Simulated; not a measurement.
Reactions of C₆H₆, SMILES `CC#CC#CC`.

Isolated molecules relaxed with PBE0-D4/def2-TZVP; ΔE leaves out vibrations. CBS: MP2 limit from def2 TZ/QZ plus the TZ coupled-cluster correction, frozen cores. This one scheme is used for every species. DFT in def2-TZVPP. Elements past krypton have def2 core potentials. For Ge, In outer-core shells are correlated without core-valence functions, which leaves a few kJ/mol of doubt a bond. Scalar relativity is left out up to krypton. Each species was taken in one conformer, which may not be the lowest.

```
                                                            reaction  HF/CBS(def2) (kJ/mol)  PBE0-D4 (kJ/mol)
             `CC#CC#CC` + `NB(F)[SiH3]` → `CNB(F)[SiH3]` + `C#CC#CC`                     63                64
             `CC#CC#CC` + trifluoromethane → `CC#CC(F)(F)F` + `C#CC`                     44                60
                       `CC#CC#CC` + `[SiH]S` → `CS[SiH]` + `C#CC#CC`                     40                35
             `CC#CC#CC` + `BC(O)[SiH3]` → `BC(O)[SiH2]C` + `C#CC#CC`                    -15               -14
                `CC#CC#CC` + `[SH][GeH3]` → `CC#C[S][GeH3]` + `C#CC`                     46                53
`CC#CC#CC` + `[OH][In]([Cl])[Cl]` → `C[O][In]([Cl])[Cl]` + `C#CC#CC`                     81                93
                              `CC#CC#CC` + CH₃OH → `CC#COC` + `C#CC`                     82               104
                           `CC#CC#CC` + propane → `CC#CCCC` + `C#CC`                     22                43
```

**Question.** Give the CCSD(T)/CBS values in the same order. (An estimate is asked.)

**Answer.** The calculation gave: 58, 46, 29, -23, 43, 85, 99, 27 kJ/mol.

Largest T1 diagnostic: 0.016, for `[SiH]S`.

Wall times of runs on species here (4 to 16 atoms): PBE0-D4/def2-TZVPP single point (19 runs), 0.65 to 6 s each on 2 to 4 threads, plus one NVIDIA H100 GPU for one of the runs; PBE0-D4/def2-TZVP vibrational analysis (15 runs), 11 s to 4.2 min each on 2 to 4 threads, plus one NVIDIA H100 GPU for one of the runs. They ran on various AMD EPYC, Arm Neoverse and Intel Xeon processors (where recorded). Some hosts and some GPUs were shared with other jobs. The program was a development build.
